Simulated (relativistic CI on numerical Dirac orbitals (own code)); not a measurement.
Sensitivity of the levels of Am²⁴⁺ to α

These numbers are calculated, not measured: Dirac-Coulomb-Breit CI, KLI orbitals optimised for each configuration, derivatives by finite differences, unscaled Slater integrals, QED left out (own radial code, finite nucleus).

Configurations in the expansion (outside the closed core [Kr] 4d10 4f14): 5s²5p⁶5d³, 5s²5p⁶5d²5f, 5s²5p⁵5d⁴, 5s²5p⁶5d5f², 5s²5p⁶5d²6s, 5s5p⁶5d⁴, 5s²5p⁶5d²6p, 5s²5p⁶5d6s². Levels of other configurations are missing.

With x = (α/α₀)² − 1 an excitation energy changes as ω = ω₀ + qx; K = 2q/ω₀ is the relative enhancement. Terms are leading LS components, so labels can repeat.

Lowest level 5s²5p⁶5d³ ⁴F3/2.

```tsv
Level	ω₀ (cm⁻¹)	q (cm⁻¹)	K
5s²5p⁶5d³ ⁴F5/2	89679	105600	2.36
5s²5p⁶5d³ ⁴P3/2	101247	102800	2.03
5s²5p⁶5d³ ²G7/2	110843	108600	1.96
5s²5p⁶5d³ ⁴P1/2	111414	104400	1.87
5s²5p⁶5d³ ²H9/2	113331	104900	1.85
5s²5p⁶5d³ ⁴P5/2	154115	114700	1.49
5s²5p⁶5d³ ⁴F7/2	198223	208800	2.11
5s²5p⁶5d³ ⁴F9/2	208296	212200	2.04
5s²5p⁶5d³ ⁴P3/2	214379	210900	1.97
5s²5p⁶5d³ ²P1/2	220216	211100	1.92
5s²5p⁶5d³ ²D5/2	224582	205000	1.83
5s²5p⁶5d³ ²H11/2	229328	211000	1.84
5s²5p⁶5d³ ²D5/2	240053	215000	1.79
5s²5p⁶5d³ ²F7/2	243949	209600	1.72
5s²5p⁶5d³ ²D3/2	277604	218400	1.57
5s²5p⁶5d³ ²G9/2	314943	317100	2.01
5s²5p⁶5d³ ²D3/2	339656	311300	1.83
5s²5p⁶5d³ ²D5/2	359608	312400	1.74
5s²5p⁵5d⁴ ⁴P°3/2	871255	51280	0.118
5s²5p⁵5d⁴ ⁶D°5/2	942358	158000	0.335
5s²5p⁵5d⁴ ⁶D°7/2	961354	165800	0.345
5s²5p⁵5d⁴ ⁴P°1/2	962182	158900	0.33
5s²5p⁵5d⁴ ⁴F°9/2	965763	159600	0.331
```

At this charge energies of transitions that change n are usually good to better than 1 %, and those within a shell (Δn = 0) to a few per cent. Terms inside the open d or f shell come out too wide with unscaled integrals, by 10 to 20 % near the neutral atom and by less at high charge.
